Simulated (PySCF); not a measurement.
**Unknown compound**

Molecular formula: C$_{4}$H$_{9}$NOSi$_{2}$. Simulated spectra:

1H NMR (500 MHz, computed): δ 6.28 (t, 1H), 5.04 (s, 3H), 4.50 (m, 2H), 0.37 (t, 3H).

13C{1H} NMR (computed): δ 143.3 (C), 128.6 (CH), 119.1 (C), -6.6 (CH3).

[PySCF 2.14: σ from GIAO-PBE0/pcSseg-1; coordinates at the GFN2-xTB level; in vacuum; a single conformation; equivalent nuclei averaged; relativity neglected]

Scale: 1H, 13C against TMS (reference shieldings calculated alike).

Question: Propose a structure and justify it.

Answer: 
1. Rings plus π bonds: 3 (no ring in the answer).
2. 4 carbon signals for 4 carbons: no two carbons are equivalent.
3. Carbon types of the structure: 2 × C, 1 × CH, 1 × CH3, leaving 5 H on heteroatoms.
4. δC 143.3: alkene carbon bearing oxygen; an sp2 carbon further deshielded by the attached heteroatom.
5. δC 128.6: β carbon of an enol-ether or enamine type C=C.
6. δC 119.1: nitrile carbon; this is the usual window of a C≡N carbon, which has no attached hydrogen.
7. δC -6.6: methyl carbon bonded to Si; an electropositive neighbour leaves it electron-rich and shielded.
8. δH 6.28: hydrogen on a β carbon of an enol-ether or enamine type C=C; a vinylic proton, deshielded by the sp2 carbon and the C=C anisotropy.
9. δH 5.04: hydrogen on a silicon bonded to O.
10. δH 0.37: hydrogen on a methyl carbon bonded to Si; an electropositive neighbour shields it, as in TMS itself.

The compound is SMILES C[SiH2]/C=C(\C#N)O[SiH3].

The data come from this structure; uniqueness wasn't tested.

Shifts are as computed. Against solution values, carbons near 30 ppm lie about +3 ppm off and those near 130 ppm about +5 ppm. Of 1309 compounds with measured shifts, 239 miss one by over three times the rms of a fit or turn the order of signals round; such compounds aren't used in these exercises. No couplings were computed; multiplicities are counted from neighbouring protons, with m where these are inequivalent, close in shift, in a saturated or five-membered ring or joined by F or P, and br s for small geminal =CH2 splittings.

Time and hardware: the PBE0/pcSseg-1 NMR shielding run behind this (17 atoms in its input) took 65 s of wall time on one thread of Arm Neoverse N1, with a peak memory of 0.85 GiB. The host was shared, so the time is rough.
